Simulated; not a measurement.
## Nudged elastic band run: AlFH$_{3}$Sb

Input file:

```yaml
crystal:
  periodic: [false, false, false]
  atoms:
    - { symbol: F, position_ang: [-1.152105, -1.586614, 1.247569] }
    - { symbol: Al, position_ang: [-0.309474, -1.013226, -0.072099] }
    - { symbol: Sb, position_ang: [1.312494, 0.99936, 0.327846] }
    - { symbol: H, position_ang: [-0.562435, -1.81811, -1.431033] }
    - { symbol: H, position_ang: [0.779973, 1.577728, -1.21256] }
    - { symbol: H, position_ang: [-0.026353, 1.776961, 1.094076] }
basis:
  gaussian: { orbitals: def2-SVP }
hamiltonian:
  xc: lda
neb:
  order_check: false
  images: 4
  f_tol: 0.03
  max_iterations: 60
  climbing: false
  final_atoms:
    - { symbol: F, position_ang: [-1.13222512, -1.59306241, 1.25612798] }
    - { symbol: Al, position_ang: [-0.52639911, -0.9100573, -0.13888713] }
    - { symbol: Sb, position_ang: [-0.08518725, 1.66752793, -0.0984055] }
    - { symbol: H, position_ang: [-0.34250176, -1.92336051, -1.36212976] }
    - { symbol: H, position_ang: [1.31744682, 1.32773818, -1.05107819] }
    - { symbol: H, position_ang: [0.81096641, 1.36731312, 1.34817162] }
  initial_path:
    images:
      - { positions_ang: [[-1.152105, -1.586614, 1.247569], [-0.309474, -1.013226, -0.072099], [1.312494, 0.99936, 0.327846], [-0.562435, -1.81811, -1.431033], [0.779973, 1.577728, -1.21256], [-0.026353, 1.776961, 1.094076]] }
      - { positions_ang: [[-1.19077227, -1.62636353, 1.29413286], [-0.36391915, -1.00400909, -0.07654271], [1.05428299, 1.15490621, 0.2133639], [-0.48356836, -1.79845703, -1.44449563], [0.9474325, 1.4859628, -1.37724565], [0.07864429, 1.72405964, 1.34458623]] }
      - { positions_ang: [[-1.22943953, -1.66611306, 1.34069673], [-0.4183643, -0.99479218, -0.08098642], [0.79607197, 1.31045241, 0.09888179], [-0.40470172, -1.77880406, -1.45795825], [1.114892, 1.3941976, -1.54193131], [0.18364158, 1.67115828, 1.59509646]] }
      - { positions_ang: [[-1.22546355, -1.66740274, 1.34240852], [-0.46174932, -0.97415844, -0.09434404], [0.51653572, 1.444086, 0.01363149], [-0.36071507, -1.79985416, -1.4441776], [1.22238677, 1.34419964, -1.50963495], [0.35110546, 1.5892287, 1.64591558]] }
      - { positions_ang: [[-1.17884434, -1.63023258, 1.29926825], [-0.49407421, -0.94210787, -0.11661559], [0.21567423, 1.55580696, -0.04238701], [-0.35160841, -1.86160734, -1.40315368], [1.2699168, 1.33596891, -1.28035657], [0.58103594, 1.47827091, 1.4970436]] }
      - { positions_ang: [[-1.13222512, -1.59306241, 1.25612798], [-0.52639911, -0.9100573, -0.13888713], [-0.08518725, 1.66752793, -0.0984055], [-0.34250176, -1.92336051, -1.36212976], [1.31744682, 1.32773818, -1.05107819], [0.81096641, 1.36731312, 1.34817162]] }
```

Command:

```bash
$ dft run input.yaml --threads 1 --pin off --max-ram 2048MiB --backend cpu --events-out ev --progress --plain --runs-dir out
```

Output, in part (warnings, iteration lines, the closing report on the highest movable image, with atoms numbered from 0):

```
NEB end point (image 0): max|allowed force component| = 9.396e-3 eV/Å (the criterion of neb.relax_end_points is 1.000e-2)
NEB end point (image 5): max|allowed force component| = 5.673e-3 eV/Å (the criterion of neb.relax_end_points is 1.000e-2)
NEB iter   1: max|band force component| = 2.754e0 eV/Å  barrier→ = 2.1871 eV  barrier← = 2.1872 eV  Δτ_max = 0.1898 Å  (153 SCF iters)
NEB iter   2: max|band force component| = 1.379e0 eV/Å  barrier→ = 1.4843 eV  barrier← = 1.4844 eV  Δτ_max = 0.2000 Å  (129 SCF iters)
NEB iter   3: max|band force component| = 9.258e-1 eV/Å  barrier→ = 0.9965 eV  barrier← = 0.9967 eV  Δτ_max = 0.1993 Å  (108 SCF iters)
NEB iter   4: max|band force component| = 2.302e-1 eV/Å  barrier→ = 0.7948 eV  barrier← = 0.7950 eV  Δτ_max = 0.0769 Å  (105 SCF iters)
NEB iter   5: max|band force component| = 1.591e-1 eV/Å  barrier→ = 0.7564 eV  barrier← = 0.7565 eV  Δτ_max = 0.0255 Å  (106 SCF iters)
NEB iter   6: max|band force component| = 6.557e-2 eV/Å  barrier→ = 0.7555 eV  barrier← = 0.7556 eV  Δτ_max = 0.0114 Å  (108 SCF iters)
NEB iter   7: max|band force component| = 1.884e-2 eV/Å  barrier→ = 0.7545 eV  barrier← = 0.7547 eV  Δτ_max = 0.0000 Å  (214 SCF iters)
Total energy: -15840.12411770 eV, -582.1138245039 hartree
Atom 0 at    -1.221162    -1.756384     1.275870 Å, force     0.014733     0.002194    -0.013029 eV/Å
Atom 1 at    -0.576494    -1.155983    -0.135464 Å, force    -0.293469     0.134285    -0.080943 eV/Å
Atom 2 at     0.711142     0.968612     0.108853 Å, force     0.889493    -0.419889     0.312495 eV/Å
Atom 3 at    -0.475533    -2.075241    -1.424690 Å, force     0.029015    -0.004833     0.003098 eV/Å
Atom 4 at     1.179111     1.887168    -1.223182 Å, force    -0.330128     0.139623    -0.119418 eV/Å
Atom 5 at     0.425037     2.067927     1.352411 Å, force    -0.309643     0.148619    -0.102203 eV/Å
Dipole moment:     0.036244     0.224376    -0.232531 e Å
```

The forces met the threshold. No image climbed, so the highest image needn't sit at the top of the path.

Final band (atoms are numbered from 1 in the order of the input):

| image | path coordinate (Å) | energy (eV) | height of Sb3 over the plane of its neighbours (Å) |
| --- | --- | --- | --- |
| 0 | 0.00 | 0.00 | 1.14 |
| 1 | 0.59 | 0.13 | 0.90 |
| 2 | 1.18 | 0.75 | 0.34 |
| 3 | 1.77 | 0.75 | -0.34 |
| 4 | 2.37 | 0.13 | -0.90 |
| 5 | 2.96 | 0.00 | -1.14 |

Run time: 41 s on 1 CPU thread of a shared host.
